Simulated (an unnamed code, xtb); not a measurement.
One start relaxed at several levels (xtb for GFN2-xTB, else the unnamed code in def2-TZVP with def2 ECPs; the unnamed code runs unrestricted): Sb5, start arrangement: trigonal bipyramid.

```xyz
5

Sb    -0.0876     1.2208    -1.1205
Sb    -1.3209    -0.3628     0.9367
Sb     1.4084    -0.8580     0.1839
Sb     0.7283     1.5438     1.6250
Sb    -0.7283    -1.5438    -1.6250
```
Charge 0, spin multiplicity 2.

Bonds are judged by distance (1.2 times the sum of covalent radii, 1.32 for bridging hydrogen, 1.5 where pieces are held stiffly; atoms across a flat four-ring of two O, N, S or halogen bridges, and doubly bridged s-block atoms, are not joined).

The multiplicity alone is fixed; the levels may sit in different spatial states.

```tsv
level	first stationary point	lowering from it (kcal/mol)	final structure	point group	Sb–Sb bonds (Å)	lowest mode (cm⁻¹)	rough cost (core-s, shared machine)
GFN2-xTB	minimum	0.0	network as at the start; three-dimensional, 9 bonds (2 Sb with 3 neighbours, 3 Sb with 4 neighbours)	C2v	2.775 to 2.964	47	-
B3LYP (VWN5)-D3(BJ)	minimum	0.0	[?]	[?]	[?]	45	3000
```

Task: Estimate the withheld B3LYP (VWN5)-D3(BJ) entries.

Result: 
- B3LYP (VWN5)-D3(BJ), final structure: three-dimensional, 8 bonds (4 Sb with 3 neighbours, 1 Sb with 4 neighbours) [Sb]12[Sb]3[Sb]4[Sb]1[Sb]234
- B3LYP (VWN5)-D3(BJ), point group: C4v
- B3LYP (VWN5)-D3(BJ), Sb–Sb bonds (Å): 2.886 to 2.947

Spin–orbit coupling is left out, which matters for heavy atoms. The multiplicity was held at 2; other spin states were not compared, and one may lie lower.
GFN2-xTB: Another start of this set ends 11.0 kcal/mol lower at this level ([Sb]12[Sb]3[Sb]4[Sb]1[Sb]234; C4v).
GFN2-xTB: This xTB method has no spin polarisation; the multiplicity only sets the occupations.
B3LYP (VWN5)-D3(BJ): At the end point <S²> = 0.77.
